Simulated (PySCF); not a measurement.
**A survey of $^{29}$Si NMR shifts**

Calculated, not measured (PySCF 2.14): coordinates at the GFN2-xTB level, σ from GIAO-PBE0/pcSseg-1. Non-relativistic Hamiltonian, one conformer, rapidly exchanging positions averaged, isolated molecule.

Shieldings were converted by a linear fit to measured shifts: $^{29}$Si (scatter 8.9 ppm rms, 25.8 ppm with the 6 outliers that the fit left out vs TMS, solution or neat liquid). A few per cent of atoms miss by over 2 rms, more outside the fitted compound classes.

**Question.** Give the $^{29}$Si shifts of `CN(C)[Si@H]1CC[SiH2]O1`, `O[Si@H](C[SiH3])O[SiH3]`, `[SiH3]S[SiH2]OC1CC1`, `C[SiH2]O[SiH2]O[SiH3]`, `N[SiH2]CC(=O)CC[SiH3]`.

**Answer.** 
```tsv
compound	environment	δ (ppm)
[CH3:1][N:2]([CH3:3])[Si@H:4]1[CH2:5][CH2:6][SiH2:7][O:8]1	Si4: silicon bonded to C, N, O, H, in a 5-membered ring	-10.3
[CH3:1][N:2]([CH3:3])[Si@H:4]1[CH2:5][CH2:6][SiH2:7][O:8]1	Si7: silicon bonded to C, O, 2 H, in a 5-membered ring	-10.4
[OH:1][Si@H:2]([CH2:3][SiH3:4])[O:5][SiH3:6]	Si2: silicon bonded to C, 2 O, H	-31.8
[OH:1][Si@H:2]([CH2:3][SiH3:4])[O:5][SiH3:6]	Si6: silicon bonded to O, 3 H	-44.8
[OH:1][Si@H:2]([CH2:3][SiH3:4])[O:5][SiH3:6]	Si4: silicon bonded to C, 3 H	-73.5
[SiH3:1][S:2][SiH2:3][O:4][CH:5]1[CH2:6][CH2:7]1	Si3: silicon bonded to O, S, 2 H	-20.7
[SiH3:1][S:2][SiH2:3][O:4][CH:5]1[CH2:6][CH2:7]1	Si1: silicon bonded to S, 3 H	-61.1
[CH3:1][SiH2:2][O:3][SiH2:4][O:5][SiH3:6]	Si2: silicon bonded to C, O, 2 H	-26.8
[CH3:1][SiH2:2][O:3][SiH2:4][O:5][SiH3:6]	Si6: silicon bonded to O, 3 H	-43.1
[CH3:1][SiH2:2][O:3][SiH2:4][O:5][SiH3:6]	Si4: silicon bonded to 2 O, 2 H	-45.9
[NH2:1][SiH2:2][CH2:3][C:4](=[O:5])[CH2:6][CH2:7][SiH3:8]	Si2: silicon bonded to C, N, 2 H	-28.6
[NH2:1][SiH2:2][CH2:3][C:4](=[O:5])[CH2:6][CH2:7][SiH3:8]	Si8: silicon bonded to C, 3 H	-66.3
```

**Question.** Match the shifts -24.5, -62.0, -71.6 ppm to `O=[SH]/C=C/C([SiH3])[SiH3]`, `FC(F)/C=C1/CN[SiH2]1`, `O=C(F)c1cc([SiH3])cs1`.

**Answer.** -24.5: FC(F)/C=C1/CN[SiH2]1 (silicon bonded to C, N, 2 H, in a 4-membered ring); -62.0: O=[SH]/C=C/C([SiH3])[SiH3] (silicon bonded to C, 3 H); -71.6: O=C(F)c1cc([SiH3])cs1 (silicon bonded to C, 3 H).

Timing: 8 timed runs behind this (PBE0/pcSseg-1 NMR shielding; inputs of 14 to 21 atoms) took 18 to 78 s of wall time each (median 57 s), on one thread of various Arm Neoverse and Intel Xeon processors (where recorded). Some hosts were shared, so the times are rough.
